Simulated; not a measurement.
Species: neutral nickel. Configuration: [Ar] 3d8 4s2 (the NIST ground configuration). Method: scalar-relativistic Kohn-Sham, B86b exchange with PBE correlation, spin-polarised, spherical densities, finite nucleus; open shells are filled with parallel spins first; Fermi nuclear charge, rms radius 3.7757 fm; computed with a radial shooting solver on a logarithmic mesh with Libxc functionals.

Normalised radial functions P(r) = r R(r), r in bohr:

r,3s down,4s up,4s down
0.00491,0.1536,0.0382,0.0366
0.005671,0.1729,0.0430,0.0413
0.006549,0.1939,0.0482,0.0463
0.007564,0.2166,0.0538,0.0517
0.008805,0.2421,0.0602,0.0578
0.01017,0.2674,0.0665,0.0638
0.01174,0.2932,0.0729,0.0699
0.01356,0.3188,0.0792,0.0760
0.01566,0.3432,0.0853,0.0818
0.01809,0.3649,0.0907,0.0870
0.02089,0.3822,0.0949,0.0911
0.02413,0.3930,0.0976,0.0937
0.02786,0.3946,0.0979,0.0940
0.03218,0.3842,0.0953,0.0915
0.03716,0.3587,0.0889,0.0853
0.04292,0.3148,0.0779,0.0747
0.04957,0.2501,0.0617,0.0592
0.05725,0.1628,0.0398,0.0382
0.06611,0.0530,0.0124,0.0119
0.07635,-0.0769,-0.0200,-0.0192
0.08818,-0.2211,-0.0559,-0.0537
0.1018,-0.3697,-0.0928,-0.0891
0.1176,-0.5088,-0.1270,-0.1219
0.1358,-0.6205,-0.1540,-0.1478
0.1569,-0.6843,-0.1686,-0.1618
0.1826,-0.6781,-0.1648,-0.1582
0.2109,-0.5862,-0.1391,-0.1335
0.2436,-0.4043,-0.0903,-0.0867
0.2813,-0.1394,-0.0209,-0.0201
0.3249,0.1860,0.0623,0.0598
0.3752,0.5348,0.1483,0.1423
0.4333,0.8611,0.2226,0.2138
0.5004,1.1179,0.2701,0.2597
0.5779,1.2677,0.2777,0.2676
0.6674,1.2934,0.2383,0.2306
0.7708,1.2028,0.1523,0.1490
0.8901,1.0252,0.0282,0.0309
1.028,0.8023,-0.1196,-0.1104
1.187,0.5755,-0.2737,-0.2586
1.371,0.3769,-0.4165,-0.3973
1.583,0.2239,-0.5329,-0.5124
1.829,0.1196,-0.6120,-0.5935
2.112,0.0567,-0.6482,-0.6347
2.439,0.0236,-0.6406,-0.6341
2.817,0.0084,-0.5934,-0.5944
3.253,0.0025,-0.5152,-0.5228
3.787,0.0006,-0.4128,-0.4251
4.374,0.0001,-0.3113,-0.3255
5.051,0.0000,-0.2178,-0.2317
5.833,0.0000,-0.1404,-0.1523
6.737,0.0000,-0.0825,-0.0915
7.78,0.0000,-0.0436,-0.0496
8.985,0.0000,-0.0205,-0.0240
10.38,0.0000,-0.0084,-0.0102
11.98,0.0000,-0.0030,-0.0037
13.84,0.0000,-0.0009,-0.0012
15.98,0.0000,-0.0002,-0.0003

3s down: eigenvalue -109.86 eV, 2 radial nodes at r = 0.0703, 0.300 bohr, <r> = 0.741 bohr, 90 % of the charge inside 1.11 bohr. 4s up: eigenvalue -5.838 eV, 3 radial nodes at r = 0.0700, 0.292, 0.916 bohr, <r> = 2.77 bohr, 90 % of the charge inside 4.26 bohr. 4s down: eigenvalue -5.491 eV, 3 radial nodes at r = 0.0700, 0.292, 0.920 bohr, <r> = 2.84 bohr, 90 % of the charge inside 4.38 bohr.

Cost: the run behind this took 0.29 s of wall time on one thread (processor not recorded).
